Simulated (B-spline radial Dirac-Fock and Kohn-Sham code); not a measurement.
Z = 115 (moscovium), transition energy 1050 keV. Method: a Dirac-Hartree-Slater potential of the neutral atom with a Latter tail (no hole, which puts coefficients of high multipoles low close above an edge), finite nucleus with surface currents. Computed with an atomic code on a B-spline grid. Subshells that would emit electrons below 1 keV are left out, and so is internal pair formation.

Q: A pure transition shows α(K) = 0.336, L1/L2 = 3.70 and L1/L3 = 96.3. What is its multipolarity?
A. M1
B. M2
C. E2
D. E4
E. M3
F. E1
G. E3
H. M4

A: B. For comparison, α(K), L1/L2, L1/L3 are E1 0.00653, 3.55, 20.6; E2 0.0257, 1.09, 19.1; E3 0.0547, 0.730, 19.7; E4 0.0937, 0.579, 16.1; M1 0.192, 3.90, 717; M3 0.446, 2.97, 19.9; M4 0.593, 2.46, 8.03.
